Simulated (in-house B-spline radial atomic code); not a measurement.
The outermost shell (largest non-relativistic mean radius) with and without relativity; Dirac values are averaged over j. Computed with a radial B-spline atomic code at the basis-set limit: non-relativistic Hartree-Fock and Dirac-Hartree-Fock, averages of the configuration (point nuclei without relativity, finite nuclei with it).

For ions that NIST doesn't list, the configuration is carried over from the isoelectronic series.

```csv
ion,configuration,outermost shell,radius non-relativistic (bohr),radius Dirac (bohr),radius change (%),level non-relativistic (eV),level Dirac (eV),spin-orbit splitting (eV)
S2+,[Ne] 3s2 3p2,3p,1.7773,1.7765,-0.04224,-33.740,-33.732,0.1121
Ni2+,[Ar] 3d8,3d,0.94582,0.95012,0.45466,-38.322,-38.031,0.27476
Dy2+,[Xe] 4f10,?,?,?,?,?,?,?
Hf2+,[Xe] 4f14 5d2,5d,2.0615,2.1161,2.6512,-22.008,-21.152,0.40899
Pb2+,[Xe] 4f14 5d10 6s2,6s,2.5062,2.2338,-10.869,-26.317,-30.173,-
Rn2+,[Xe] 4f14 5d10 6s2 6p4,6p,2.3275,2.2472,-3.4505,-28.838,-29.581,4.701
Ac2+,[Rn] 7s1,?,?,?,?,?,?,?
Cf2+,[Rn] 5f10,6p,1.7737,1.6361,-7.7598,-40.564,-45.819,14.44
No2+,[Rn] 5f14,?,?,?,?,?,?,?
Og2+,[Rn] 5f14 6d10 7s2 7p4,7p,2.5942,2.407,-7.2168,-26.249,-28.607,12.707
```

(1) Fill in the row of Dy2+.

(2) Fill in the row of Ac2+.

(3) Fill in the row of No2+.

Results:

(1) outermost shell: 5p; radius non-relativistic (bohr): 1.6024; radius Dirac (bohr): 1.5505; radius change (%): -3.2428; level non-relativistic (eV): -43.677; level Dirac (eV): -45.397; spin-orbit splitting (eV): 5.002.

(2) outermost shell: 7s; radius non-relativistic (bohr): 4.2264; radius Dirac (bohr): 3.8486; radius change (%): -8.9403; level non-relativistic (eV): -15.155; level Dirac (eV): -16.677.

(3) outermost shell: 6p; radius non-relativistic (bohr): 1.6898; radius Dirac (bohr): 1.5377; radius change (%): -9.001; level non-relativistic (eV): -42.476; level Dirac (eV): -49.247; spin-orbit splitting (eV): 18.584.

Run times: 20 timed runs behind this took 0.03 to 3.3 s of wall time each (median 0.54 s), on one thread (processor not recorded).
